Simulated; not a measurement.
Reactions of CH4BrInO, SMILES `[CH3][In]([OH])[Br]`.

Gas-phase electronic energies from the program, PBE0-D4/def2-TZVP geometries. CCSD(T)/CBS is the MP2 limit (def2-TZVPP, def2-QZVPP) plus CCSD(T) − MP2 in def2-TZVPP, frozen cores. This one scheme is used for every species, atoms too. Double bonds are as drawn, so ΔE can hold a change between cis and trans. Functionals use def2-TZVPP. No spin–orbit coupling; open shells (•) take unrestricted orbitals. Spin–orbit coupling would lower the free atoms: a little for C, O; clearly for Br; strongly for In. Elements past krypton have def2 core potentials. For Br, In, Sn outer-core shells are correlated without core-valence functions, so the limit isn't a true one: a few kJ/mol of doubt a bond, and 10 to 20 or more in all where bonds break to atoms. Scalar relativity is left out up to krypton. One conformer a species, not always the lowest.

| reaction | ωB97X-V (kJ/mol) | ωB97M-V (kJ/mol) | HF/CBS(def2) (kJ/mol) | CCSD/CBS(def2) (kJ/mol) | CCSD(T)/CBS(def2) (kJ/mol) |
| --- | --- | --- | --- | --- | --- |
| `[CH3][In]([OH])[Br]` + H–F → `[OH][In]([F])[Br]` + CH₄ | -61 | -55 | -75 | -50 | -49 |
| `[CH3][In]([OH])[Br]` + `C[O][Sn][OH]` → `C[O][Sn][O]C` + `[OH][InH][Br]` | 96 | 101 | 85 | 106 | 107 |
| `[CH3][In]([OH])[Br]` + H₂ → `[CH3][InH][Br]` + H₂O | 16 | 13 | -2 | 14 | 20 |
| `[CH3][In]([OH])[Br]` → Br• + C• + 4 H• + In• + O• | 2595 | 2588 | 1848 | 2573 | 2618 |
| `[CH3][In]([OH])[Br]` + `N[SiH]([SiH3])S` → `CS[SiH](N)[SiH3]` + `[OH][InH][Br]` | 45 | 47 | 48 | 53 | 52 |
| `[CH3][In]([OH])[Br]` + HCl → `[CH3][In]([OH])[Cl]` + HBr | 25 | 25 | 27 | 28 | 27 |
| `[CH3][In]([OH])[Br]` + `N/C=C/[SiH3]` → `[CH3][In]([NH2])[OH]` + `[SiH3]/C=C/Br` | 161 | 160 | 184 | 152 | 148 |
| `[CH3][In]([OH])[Br]` + NH₃ → `[NH2][In]([OH])[Br]` + CH₄ | -17 | -15 | -22 | -17 | -17 |
| `[CH3][In]([OH])[Br]` + H₂S → `[CH3][In]([SH])[Br]` + H₂O | -56 | -59 | -60 | -61 | -60 |
| `[CH3][In]([OH])[Br]` + H₂O → `[CH3][In]([OH])[OH]` + HBr | 113 | 115 | 132 | 117 | 115 |

Largest T1 diagnostic: 0.017, for `C[O][Sn][OH]`.

Wall times of runs on species here (2 to 14 atoms): PBE0-D4/def2-TZVPP single point (23 runs), 0.05 to 8.6 s each on 2 to 4 threads, plus one NVIDIA H100 GPU for one of the runs; B97M-V/def2-TZVPP single point (21 runs), 0.15 to 14 s each on 2 to 4 threads; CCSD(T)/def2-TZVPP single point (23 runs), 0.1 s to 5.3 min each on 2 to 4 threads, plus one NVIDIA H100 GPU for 4 of the runs; PBE0-D4/def2-TZVP vibrational analysis (21 runs), 0.15 s to 5 min each on 2 to 4 threads, plus one NVIDIA H100 GPU for 2 of the runs. They ran on various AMD EPYC, Arm Neoverse and Intel Xeon processors (where recorded). Some hosts and some GPUs were shared, and the program was a development build.
